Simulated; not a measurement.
Results of a calculation; reference values are marked as such.
Numerical settings for neutral livermorium, [Rn] 5f14 6d10 7s2 7p4. Level of theory: scalar-relativistic Kohn-Sham, PBEsol, spin-polarised, spherical densities, finite nucleus; open shells are filled with parallel spins first (spin-orbit coupling, left out, can overturn this in heavy ions); Fermi nuclear charge, rms radius 6.12 fm (estimated from 0.836 A^(1/3) + 0.57 fm) (a radial shooting solver on a logarithmic mesh with Libxc functionals). The defaults (mesh step 0.008 in ln r, mesh end at 40 bohr or more with all orbitals vanishing there, Anderson mixing 0.5 over 9 steps, residual threshold near 1e-9 with the energy settled to 1e-9 hartree or 1e-11 of itself, here a cap of 76 iterations) give E = -51633.785 hartree and 7p at -4.572 eV in 14 iterations. Run on one thread of a shared host, so times are rough (Arm Neoverse N1): 0.5 s of CPU time, 0.5 s wall, 14 iterations on 2440 mesh points. Changes against that run (0 stands for a change within the tolerance of the run):

| setting | iterations | converged | E (mhartree) | e(7p) (meV) | CPU (s) |
|---|---|---|---|---|---|
| mesh step in ln r 0.02 | 14 | yes | +0.00753 | 0 | 0.22 |
| mesh step in ln r 0.2 | 4 | no | diverged | - | 0.02 |
| mesh step in ln r 0.12 | 2 | no | diverged | - | 0.02 |
| mesh end (bohr) 2 | 13 | level above zero | +3.11e+04 | +1.59e+05 | 0.38 |
| mesh end (bohr) 1 | 14 | level above zero | +6.59e+05 | +1.67e+06 | 0.37 |
| residual threshold 0.01 | 10 | yes | 0 | -0.44 | 0.4 |
| residual threshold 1e-05 | 10 | yes | 0 | -0.44 | 0.4 |
| mixing 0.01 | 24 | yes | 0 | 0 | 0.79 |
| linear mixing, mixing 0.8 | 76 | no | 0 | 0 | 2.3 |
| linear mixing, mixing 0.05 | 76 | no | -207 | -73.3 | 2.5 |
| mixing history 3 | 17 | yes | 0 | 0 | 0.56 |
| iteration cap 8 | 8 | no | -0.00546 | +1.13 | 0.32 |

Settled on a wrong energy, with an occupied level pushed above zero by the early mesh end: mesh end (bohr) 2 (+31.1 hartree); mesh end (bohr) 1 (+659 hartree). Apart from these: no run marked as converged misses the energy by more than 1 mhartree. A mesh that ends early acts as a hard wall.
